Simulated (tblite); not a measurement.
Species: C5H15PSi2.
Geometry (GFN2-xTB, Å), atoms numbered from 1 in this order:
```
atom  x, y, z in Å
C1     2.4472    0.9310    0.4519
C2     1.8391   -0.3189   -0.1679
C3     0.3632   -0.5125    0.1887
C4    -0.1284   -1.8685   -0.3268
Si5   -2.0243   -2.0508   -0.1632
P6    -2.8107   -0.0339   -0.7330
Si7   -0.7792    0.9047   -0.4552
C8    -0.9674    2.3103    0.8109
H9     3.5149    0.9741    0.2471
H10    2.3052    0.9285    1.5306
H11    1.9841    1.8261    0.0453
H12    1.9443   -0.2700   -1.2545
H13    2.4021   -1.1920    0.1761
H14    0.2860   -0.5251    1.2829
H15    0.3886   -2.6756    0.1960
H16    0.1430   -1.9603   -1.3823
H17   -2.4081   -2.3139    1.2277
H18   -2.5309   -3.1077   -1.0408
H19   -2.6589   -0.2337   -2.0904
H20   -0.2646    1.4181   -1.7385
H21   -1.5974    3.0954    0.4055
H22   -0.0135    2.7510    1.0786
H23   -1.4389    1.9508    1.7214
```

Level: GFN2-xTB in tblite, geometry and Hessian alike; calculated harmonic values, unscaled, isolated species. The method is semi-empirical: single wavenumbers can be off by several per cent or more. Modes of hydrogen on phosphorus and silicon can be 10 to 20 % off. One conformer, not necessarily the lowest.

Harmonic wavenumbers (cm⁻¹): 36.7, 81.3, 89.2, 115.7, 154.9, 158.5, 190.5, 222.0, 244.7, 306.4, 351.5, 406.2, 442.6, 466.3, 481.7, 535.6, 582.6, 603.8, 624.5, 645.4, 663.3, 719.8, 754.7, 758.7, 768.9, 792.9, 818.8, 823.3, 849.4, 947.8, 1040.2, 1067.4, 1085.9, 1115.2, 1123.2, 1228.3, 1242.2, 1292.5, 1305.8, 1350.4, 1364.0, 1414.9, 1475.7, 1479.4, 1482.4, 1501.1, 1503.2, 1509.9, 2148.4, 2220.3, 2236.9, 2325.7, 2902.8, 2942.3, 2945.5, 2966.5, 2970.0, 3028.2, 3031.7, 3032.5, 3044.0, 3048.6, 3054.7.

A = 1600, B = 906.6, C = 636.1 MHz; mass 162.045 u (most abundant isotopes); point group C1, symmetry number 1.

Question: What is the zero-point energy?

Answer: ½Σν̃ = 40059 cm⁻¹ = 479.21 kJ/mol.

Question: What is S at 298.15 K and 1 bar for an ideal gas of classical rigid rotors and harmonic oscillators?

Answer: Translation 172.31, rotation 126.50, vibration 159.52: S = 458.3 J/(mol K).

Question: And Cp and H(298.15 K) − H(0)?

Answer: Cp = 203.27 J/(mol K), of which vibrations give 170.01 (their classical limit is 63 R = 523.8); H(298.15 K) − H(0) = 35.33 kJ/mol without the zero-point energy, 25.41 from vibrations.

Question: Blend soft modes into free rotors: weight 1/[1 + (100 cm⁻¹/ν̃)⁴] for the oscillator and the rest for a rotor with moment μB/(μ + B), μ = h/(8π²ν), B = 10⁻⁴⁴ kg m². What vibrational entropy results?

Answer: 148.09 J/(mol K) in place of 159.52, which changes −T·S at 298.15 K by +3.41 kJ/mol.

Question: What must be added to the electronic energy to get the Gibbs energy at 298.15 K and 1 bar?

Answer: ZPE + [H(298.15 K) − H(0)] − T·S = 479.21 + 35.33 − 136.65 = 377.89 kJ/mol.

Question: Which modes carry the vibrational entropy at 298.15 K?

Answer: 36.7 cm⁻¹: 22.72; 81.3 cm⁻¹: 16.15; 89.2 cm⁻¹: 15.39; 115.7 cm⁻¹: 13.27; 154.9 cm⁻¹: 10.93; 158.5 cm⁻¹: 10.74 J/(mol K); the other 57 give 70.33 together.

Question: How do the functions run with temperature in this model?

Answer: 
| T (K) | S (J/(mol K)) | Cp (J/(mol K)) | H − H(0) (kJ/mol) | G − H(0) (kJ/mol) | ln q(vib) |
| --- | --- | --- | --- | --- | --- |
| 150 | 350.3 | 119.8 | 11.33 | -41.22 | 3.86 |
| 250 | 424.9 | 176.9 | 26.17 | -80.05 | 7.28 |
| 400 | 525.3 | 253.5 | 58.66 | -151.45 | 12.42 |
| 600 | 643.3 | 328.8 | 117.37 | -268.59 | 19.11 |
| 900 | 791.7 | 402.6 | 227.97 | -484.60 | 28.40 |

q(vib) and H(0) count from the zero-point level.

Hindered rotation and anharmonicity are outside this model. Other conformers, if any are populated, would add a mixing term that is left out. The structure is chiral; the term R ln 2 for an equal mix with its mirror image is left out.

Run time: the GFN2-xTB harmonic vibrations run behind this (23 atoms in its input) needed 2.3 s of wall time on one thread of Arm Neoverse N1. The host was shared with other jobs.
